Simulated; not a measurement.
At, 85 electrons, occupied as [Hg] 6p4 7f1 (not the ground configuration).

Calculated with a radial shooting solver on a logarithmic mesh with Libxc functionals: Dirac Kohn-Sham, LDA (Slater exchange, Perdew-Wang correlation), spin-unpolarised, spherical densities, point nucleus; open shells fill j = l - 1/2 first.

Energy parts (eV):
| part | energy |
|---|---|
| total | -623556.65 |
| kinetic | 736315.77 |
| electron-nucleus | -1586589.82 |
| Hartree | 237691.94 |
| exchange-correlation | -10974.53 |

Orbitals (lengths in bohr, moments of r in powers of bohr; r(max) is where P^2 peaks):
orbital  occ.  eigenvalue (eV)      <r>    r(max)  small-component weight
1s1/2       2        -95692.42  0.01529  0.009296                1.06e-01
2s1/2       2        -17338.86  0.06359   0.05456                2.46e-02
2p1/2       2        -16676.36  0.05197   0.03965                2.47e-02
2p3/2       4        -14078.32  0.06127   0.04772                2.15e-02
3s1/2       2        -4235.023   0.1654    0.1536                8.34e-03
3p1/2       2        -3934.892   0.1560    0.1428                8.29e-03
3p3/2       4        -3349.305   0.1729    0.1591                7.35e-03
3d3/2       4        -2860.144   0.1498    0.1230                7.24e-03
3d5/2       6        -2736.953   0.1549    0.1274                7.00e-03
4s1/2       2        -1002.227   0.3633    0.3440                2.92e-03
4p1/2       2        -870.6822   0.3634    0.3409                2.83e-03
4p3/2       4        -724.1802   0.3986    0.3735                2.46e-03
4d3/2       4        -510.8487   0.4002    0.3633                2.26e-03
4d5/2       6        -483.5356   0.4113    0.3730                2.17e-03
4f5/2       6        -205.2109   0.4150    0.3249                1.81e-03
4f7/2       8        -198.7123   0.4209    0.3294                1.78e-03
5s1/2       2        -193.5441   0.7886    0.7363                8.42e-04
5p1/2       2        -146.4118   0.8339    0.7665                7.52e-04
5p3/2       4        -116.3192   0.9205    0.8417                6.33e-04
5d3/2       4         -49.4272    1.102    0.9502                4.43e-04
5d5/2       6         -45.4849    1.140    0.9787                4.17e-04
6s1/2       2         -26.7894    1.925     1.705                1.56e-04
6p1/2       2         -16.0100    2.275     1.949                1.09e-04
6p3/2       2         -12.6393    2.577     2.200                8.44e-05
7f5/2       1          -0.2904    43.41     50.36                5.68e-07
7f7/2       0          -0.2903    43.38     50.37                5.67e-07

The highest occupied level is 7f5/2 at -0.290 eV. The density falls to 0.001 e/bohr^3 at r = 4.30 bohr.

Run time: the run behind this took 0.24 s on one thread (processor not recorded).
